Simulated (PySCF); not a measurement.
In(H)2(F)(HOMe) (CH6FInO), SMILES CO.[F][InH2] (of its parts, which are bonded in the computed structure), neutral, multiplicity 1.

The structure is a stationary point at r2SCAN-D4/def2-SVP. The def2 effective core potentials stand for the cores of In; spin–orbit coupling is left out.

Two levels are set side by side: TDDFT-PBE/def2-SVPD (PySCF) and TDDFT-B3LYP/def2-SVPD (PySCF). Vertical, same geometry. The lowest singlet is HOMO→LUMO 99 % with PBE and HOMO→LUMO 99 % with the other functional; states are paired by order. Differences are taken from unrounded values.

```tsv
quantity	TDDFT-B3LYP
lowest singlet excitation (eV)	6.18
lowest triplet excitation (TDA) (eV)	5.73
first bright state (f over 0.05) (eV)	7.51
its oscillator strength	0.12
```

What does TDDFT-PBE give, and how far is it from TDDFT-B3LYP? (An estimate is asked for; the answer gives what the named calculation found.)


| quantity | TDDFT-PBE | TDDFT-PBE minus TDDFT-B3LYP |
|---|---|---|
| lowest singlet excitation (eV) | 5.74 | -0.44 |
| lowest triplet excitation (TDA) (eV) | 5.41 | -0.32 |
| first bright state (f over 0.05) (eV) | 6.87 | -0.63 |
| its oscillator strength | 0.13 | 0.00 |

A lower first singlet is the usual sign of a functional without exact exchange. Differences between two approximate levels are no errors against the true value.

Rough cost on one machine, each run with all the roots and properties that it gave: TDDFT-B3LYP against TDDFT-PBE about 4 times.
